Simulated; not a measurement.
Two members of one family (Series CdMeX), computed with an electronic-structure code in the gas phase; def2 core potentials for Cd, no spin–orbit coupling. The two geometries come from different levels. Binding counts from free atoms in the multiplicity of their measured ground term, without zero-point energy. The structures are stationary points that may keep the symmetry of their start.

First: CdMe(SeMe) (singlet, charge 0, PBE-D4/def2-SVP geometry).

| atom | x (Å) | y (Å) | z (Å) |
| --- | --- | --- | --- |
| Cd1 | 0.506 | 0.092 | 0.834 |
| C2 | -0.614 | 0.235 | 2.635 |
| H3 | -1.193 | -0.695 | 2.796 |
| H4 | -1.314 | 1.092 | 2.579 |
| H5 | 0.071 | 0.386 | 3.491 |
| Se6 | 1.849 | -0.072 | -1.257 |
| C7 | 0.365 | -0.235 | -2.568 |
| H8 | -0.239 | -1.142 | -2.386 |
| H9 | 0.849 | -0.322 | -3.560 |
| H10 | -0.280 | 0.661 | -2.564 |

```csv
level,HOMO (eV),LUMO (eV),gap (eV),binding per atom (eV)
PBE-D4/def2-SVP,-4.90,-1.36,3.53,3.35
PBE-D4/def2-TZVP,-5.04,-1.49,3.55,3.33
r2SCANh-D4/def2-TZVP,-5.66,-0.98,4.68,3.29
B3LYP-D4/def2-TZVP,-5.90,-1.03,4.87,3.27
PBE0-D4/def2-SVP,-6.01,-0.67,5.33,3.32
```

Metal–donor distances: 1 × C 2.13 Å, 1 × Se 2.49 Å.

Second: CdMe(OMe) (singlet, charge 0, PBE0-D4/def2-SVP geometry).

Cartesian coordinates in Å:
```
Cd 0.334 -0.487 -0.275
C 0.303 -2.574 -0.354
H -0.729 -2.934 -0.464
H 0.728 -2.997 0.568
H 0.894 -2.930 -1.210
O 0.490 1.481 -0.292
C -0.326 2.389 0.362
H -1.383 2.375 0.016
H 0.042 3.418 0.184
H -0.355 2.259 1.466
```

Question: Estimate the same table for the second.

Answer: 
```csv
level,HOMO (eV),LUMO (eV),gap (eV),binding per atom (eV)
PBE-D4/def2-SVP,-5.10,-1.17,3.92,3.51
PBE-D4/def2-TZVP,-5.28,-1.36,3.93,3.49
r2SCANh-D4/def2-TZVP,-6.10,-0.77,5.33,3.42
B3LYP-D4/def2-TZVP,-6.53,-0.86,5.67,3.41
PBE0-D4/def2-SVP,-6.59,-0.37,6.22,3.45
```

Metal–donor distances: 1 × C 2.09 Å, 1 × O 1.98 Å.

Run times: 18 timed runs behind this (inputs of 10 atoms) took 1.5 to 29 s of wall time each (median 5.8 s), on 4 threads of Intel Xeon at 2.5 GHz. For example: PBE-D4/def2-SVP single point (2 runs), 1.5 to 2.5 s each; PBE0-D4/def2-SVP single point (2 runs), 1.9 to 6 s each; PBE0-D4/def2-TZVP single point (2 runs), 4.5 to 5.5 s each; r2SCANh-D4/def2-TZVP single point (2 runs), 4.6 to 8 s each; PBE-D4/def2-SVP relaxation, 23 s; PBE0-D4/def2-SVP relaxation, 29 s. Each time covers all that its run computed. The hosts were shared, so the times are rough. The program was a development build.
